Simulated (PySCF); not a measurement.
A PySCF script (with the pyscf-properties extension) for the NMR shieldings of SMILES FC[C@@H](Cl)[C@H](Cl)[C@@H]1C[SiH2]1, C$_{5}$H$_{9}$Cl$_{2}$FSi, on a GFN2-xTB geometry:

```python
import basis_set_exchange as bse
import numpy as np
from pyscf import gto, dft
from pyscf.prop import nmr

atoms = """
F    -2.614617    1.433868    0.684516
C    -2.690836    0.209095    0.069986
C    -1.361351   -0.516255    0.242046
Cl   -1.578018   -2.202324   -0.289745
C    -0.217267    0.155117   -0.516041
Cl   -0.550164    0.079303   -2.282051
C     1.118377   -0.455339   -0.219877
C     1.812372    0.024313    1.067960
Si    2.731824    0.491181   -0.507680
H    -2.912515    0.386163   -0.986369
H    -3.506851   -0.342523    0.545972
H    -1.097867   -0.548920    1.304085
H    -0.223859    1.218767   -0.259190
H     1.110245   -1.531326   -0.357555
H     2.176293   -0.756414    1.720677
H     1.282548    0.785760    1.624850
H     2.619524    1.862385   -0.964199
H     3.893401   -0.286534   -0.889042
"""
names = dict.fromkeys(["F", "C", "Cl", "Si", "H"], "pcSseg-1")
basis = {el: gto.basis.parse(bse.get_basis(n, elements=[el], fmt="nwchem")) for el, n in names.items()}
mol = gto.M(atom=atoms, basis=basis, charge=0, verbose=0)
mf = dft.RKS(mol, xc="PBE0")
mf.grids.level = 2
mf.grids.alignment = dft.numint.BLKSIZE   # the property module wants whole blocks of grid points
mf.conv_tol = 1e-9
mf.kernel()

calc = nmr.RKS(mf)   # GIAO
C = mf.mo_coeff
Co = C[:, mf.mo_occ > 0]
resp = mf.gen_response(singlet=True, hermi=2)
def vind(x):   # induced exchange potential for any number of trial vectors
    d = np.einsum("pi,xij,qj->xpq", C, 2 * x.reshape(-1, C.shape[1], Co.shape[1]), Co, optimize=True)
    return np.einsum("xpq,pi,qj->xij", resp(d - d.transpose(0, 2, 1)), C, Co, optimize=True).ravel()
mo1, _ = nmr.rhf.solve_mo1(calc, with_cphf=vind)
sigma = calc.kernel(mo1)
for i, s in enumerate(sigma):   # ppm
    print("%2d %-2s %9.2f" % (i, mol.atom_pure_symbol(i), np.trace(s) / 3))
```

Problem. What does it print?

Solution. 
```
 0 F     415.21
 1 C     100.53
 2 C     118.74
 3 Cl    867.43
 4 C     114.32
 5 Cl    781.80
 6 C     169.12
 7 C     183.13
 8 Si    491.67
 9 H      26.66
10 H      26.91
11 H      27.37
12 H      28.07
13 H      29.71
14 H      30.75
15 H      31.37
16 H      29.00
17 H      28.89
```

These numbers come from an equivalent density-fitted implementation of the same equations, which agrees with the script to about 0.01 ppm for H and up to a few tenths of a ppm for heavy atoms, so last digits may differ.

Problem. Turn these shieldings into chemical shifts. Referencing at the same level of theory: CFCl3 for $^{19}$F (170.95 ppm); $^{13}$C (186.93 ppm) and $^{29}$Si (349.16 ppm) and $^{1}$H (31.72 ppm) against TMS; $^{35}$Cl (949.78 ppm) vs HCl.

Solution. Averaging equivalent atoms: F 0: -244.3; C 1: 86.4; C 4: 72.6; C 2: 68.2; C 6: 17.8; C 7: 3.8; Cl 5: 168; Cl 3: 82; Si 8: -142.5; H 9: 5.06; H 10: 4.81; H 11: 4.35; H 12: 3.65; H 17: 2.83; H 16: 2.72; H 13: 2.01; H 14: 0.97; H 15: 0.35 ppm. Unscaled 19F shifts against computed CFCl3 carry errors that often reach 10 to 50 ppm.

Size and cost of the density-fitted run: 219 basis functions, 79 s wall time on 1 thread of an Arm Neoverse N1, shared host; peak memory 1.1 GiB.
